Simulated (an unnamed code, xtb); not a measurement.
PBE against PBE0 for CH6Cl2Si2 (SMILES [SiH3]C[SiH](Cl)Cl), multiplicity 1. Each level is taken at its own relaxed geometries (xtb for GFN2-xTB; the unnamed code for the rest; where no basis is named, def2-TZVP; DFT functionals carry a dispersion term only where D3 is named).

The structure compared is the lowest at PBE0 among those that both levels reach and that pass the checks made (modes over 15 cm⁻¹, clear bonding, no singlet with degenerate open orbitals and, where defined, T1 under 0.022 for singlets or 0.03 for open shells and <S²> within 0.1 of the pure value). Its geometry at PBE0:

```xyz
11

Si    -1.4715    -0.6206     0.4175
C      0.2436    -0.6203    -0.3573
Si     1.1627     0.9779    -0.2555
Cl     1.3851     1.5403     1.7025
Cl     3.0241     0.7899    -1.0945
H     -2.1968    -1.8559     0.0212
H     -2.2442     0.5576    -0.0581
H     -1.3719    -0.5692     1.8969
H      0.1493    -0.8705    -1.4207
H      0.8470    -1.4068     0.1075
H      0.4727     2.0775    -0.9595
```
Charge 0, spin multiplicity 1.

```json
[
 {"quantity": "[SiH3]C[SiH](Cl)Cl (Cs) above [SiH3]C[SiH](Cl)Cl (C1) [another conformation, Cl–Si–C–Si torsions 60° against 58/178°] (kcal/mol)", "GFN2-xTB": "-0.5", "PBE": "0.3", "PBE0": "0.2", "PBE − PBE0": "+0.1"},
 {"quantity": "mean Cl–Si bond (Å)", "GFN2-xTB": "2.022", "PBE": "2.067", "PBE0": "2.050", "PBE − PBE0": "+0.017"},
 {"quantity": "mean C–H bond (Å)", "GFN2-xTB": "1.091", "PBE": "1.103", "PBE0": "1.096", "PBE − PBE0": "+0.007"},
 {"quantity": "mean C–Si bond (Å)", "GFN2-xTB": "1.901", "PBE": "1.877", "PBE0": "1.864", "PBE − PBE0": "+0.012"},
 {"quantity": "mean Si–H bond (Å)", "GFN2-xTB": "1.462", "PBE": "1.493", "PBE0": "1.483", "PBE − PBE0": "+0.009"},
 {"quantity": "highest mode (cm⁻¹)", "GFN2-xTB": "2985", "PBE": "3033", "PBE0": "3114", "PBE − PBE0": "-81"},
 {"quantity": "harmonic zero-point energy (kcal/mol)", "GFN2-xTB": "38.95", "PBE": "39.25", "PBE0": "40.48", "PBE − PBE0": "-1.23"}
]
```

Energy differences are electronic, without zero-point terms. The ab initio and DFT runs are restricted. Only some starts were tried; other isomers or loose complexes may lie lower. Modes are matched by rank, not by symmetry. 

PBE0 is itself an approximate functional, so these are differences between two approximations. Differences are taken before rounding.
Bonds are judged by distance (1.2 times the sum of covalent radii, 1.32 for bridging hydrogen, 1.5 where pieces are held stiffly; atoms across a flat four-ring of two O, N, S or halogen bridges, and doubly bridged s-block atoms, are not joined).
